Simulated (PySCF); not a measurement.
H$_{3}$AlCl$_{3}$N, charge -1, doublet, at the geometry of the source list (a state made from the parent by changing its charge; the spin is typed, not shown lowest) (in this run its highest filled SCF level lies above zero, so its values depend strongly on the basis, on diffuse functions most of all); B3LYP/6-31G run with PySCF.

PySCF was given this input:
```python
from pyscf import gto, scf, dft

mol = gto.Mole()
mol.atom = '''
    Al   -0.04960000    0.74120000    0.80280000
    Cl    1.94840000    1.19290000    0.93450000
    Cl   -0.86010000   -0.44240000    2.27100000
    Cl   -1.27960000    2.10790000   -0.10970000
    N     0.04790000   -0.71630000   -0.77580000
    H    -0.64000000   -0.51370000   -1.49750000
    H    -0.13590000   -1.65040000   -0.41690000
    H     0.96880000   -0.71920000   -1.20840000
'''
mol.basis = '6-31g'
mol.charge = -1
mol.spin = 1
mol.verbose = 4
mol.build()

mf = dft.UKS(mol)
mf.xc = 'b3lyp'
mf.DIIS = scf.ADIIS
mf.kernel()
```

Write the output that PySCF gives for this input, abridged.


```
PySCF version 2.14.0

[INPUT] verbose = 4
[INPUT] num. atoms = 8
[INPUT] num. electrons = 75
[INPUT] charge = -1
[INPUT] spin (= nelec alpha-beta = 2S) = 1
[INPUT] symmetry False subgroup None
[INPUT] Mole.unit = angstrom
[INPUT] Symbol           X                Y                Z      unit          X                Y                Z       unit  Magmom
[INPUT]  1 Al    -0.049600000000   0.741200000000   0.802800000000 AA   -0.093730415778   1.400665003528   1.517072132801 Bohr   0.0
[INPUT]  2 Cl     1.948400000000   1.192900000000   0.934500000000 AA    3.681942381103   2.254254293994   1.765949063406 Bohr   0.0
[INPUT]  3 Cl    -0.860100000000  -0.442400000000   2.271000000000 AA   -1.625353439738  -0.836014837508   4.291568028887 Bohr   0.0
[INPUT]  4 Cl    -1.279600000000   2.107900000000  -0.109700000000 AA   -2.418093548993   3.983353697971  -0.207302955865 Bohr   0.0
[INPUT]  5 N      0.047900000000  -0.716300000000  -0.775800000000 AA    0.090517881367  -1.353610823026  -1.466049527438 Bohr   0.0
[INPUT]  6 H     -0.640000000000  -0.513700000000  -1.497500000000 AA   -1.209424719722  -0.970752310189  -2.829864871536 Bohr   0.0
[INPUT]  7 H     -0.135900000000  -1.650400000000  -0.416900000000 AA   -0.256813780328  -3.118803995982  -0.787826821331 Bohr   0.0
[INPUT]  8 H      0.968800000000  -0.719200000000  -1.208400000000 AA    1.830766669479  -1.359091028787  -2.283545048924 Bohr   0.0

nuclear repulsion = 425.540146965088
number of shells = 39
number of NR pGTOs = 218
number of NR cGTOs = 67
basis = 6-31g
ecp = {}

******** <class 'pyscf.dft.uks.UKS'> ********
method = UKS
initial guess = minao
damping factor = 0
level_shift factor = 0
DIIS = <class 'pyscf.scf.diis.ADIIS'>
diis_start_cycle = 1
diis_space = 8
diis_damp = 0
SCF conv_tol = 1e-09
SCF conv_tol_grad = None
SCF max_cycles = 50
direct_scf = True
direct_scf_tol = 1e-13
number electrons alpha = 38  beta = 37
XC library pyscf.dft.libxc version 7.1.2
    S. Lehtola, C. Steigemann, M. J. T. Oliveira, and M. A. L. Marques,  SoftwareX 7, 1–5 (2018)
XC functionals = b3lyp
    P. J. Stephens, F. J. Devlin, C. F. Chabalowski, and M. J. Frisch,  J. Phys. Chem. 98, 11623 (1994)
radial grids:
    Treutler-Ahlrichs [JCP 102, 346 (1995); DOI:10.1063/1.469408] (M4) radial grids

becke partition: Becke, JCP 88, 2547 (1988); DOI:10.1063/1.454033
pruning grids: <function nwchem_prune>
grids dens level: 3
symmetrized grids: False
atomic radii adjust function: <function treutler_atomic_radii_adjust>
small_rho_cutoff = 0
Set gradient conv threshold to 3.16228e-05
tot grids = 119152
init E= -1680.14099651701

cycle= 1 E= -1679.57695632157  delta_E= 0.564  |g|= 0.377  |ddm|= 4.07
cycle= 2 E= -1679.57032560626  delta_E= 0.00663  |g|= 0.414  |ddm|= 4.36
cycle= 3 E= -1679.68271688011  delta_E= -0.112  |g|= 0.0395  |ddm|= 2.47
cycle= 4 E= -1679.68067982936  delta_E= 0.00204  |g|= 0.0731  |ddm|= 0.791
cycle= 5 E= -1679.68368965806  delta_E= -0.00301  |g|= 0.0141  |ddm|= 0.357
cycle= 6 E= -1679.68358362896  delta_E= 0.000106  |g|= 0.0193  |ddm|=  0.2
cycle= 7 E= -1679.683811586  delta_E= -0.000228  |g|= 0.00207  |ddm|= 0.116
cycle= 8 E= -1679.68380543053  delta_E= 6.16e-06  |g|= 0.00402  |ddm|= 0.0514
cycle= 9 E= -1679.68381514514  delta_E= -9.71e-06  |g|= 0.000657  |ddm|= 0.0217
cycle= 10 E= -1679.68381464444  delta_E= 5.01e-07  |g|= 0.00111  |ddm|= 0.0115
cycle= 11 E= -1679.68381545652  delta_E= -8.12e-07  |g|= 0.000146  |ddm|= 0.00699
cycle= 12 E= -1679.68381542421  delta_E= 3.23e-08  |g|= 0.000292  |ddm|= 0.00449
cycle= 13 E= -1679.6838154814  delta_E= -5.72e-08  |g|= 3.68e-05  |ddm|= 0.00187
cycle= 14 E= -1679.68381548063  delta_E= 7.69e-10  |g|= 5.02e-05  |ddm|= 0.000716
cycle= 15 E= -1679.68381548273  delta_E= -2.1e-09  |g|= 2.1e-05  |ddm|= 0.000651
cycle= 16 E= -1679.68381548296  delta_E= -2.29e-10  |g|= 3.63e-06  |ddm|= 7.07e-05
Extra cycle  E= -1679.68381548297  delta_E= -1.5e-11  |g|= 3.9e-06  |ddm|= 3.39e-05
converged SCF energy = -1679.68381548297  <S^2> = 0.75078782  2S+1 = 2.0007877
```
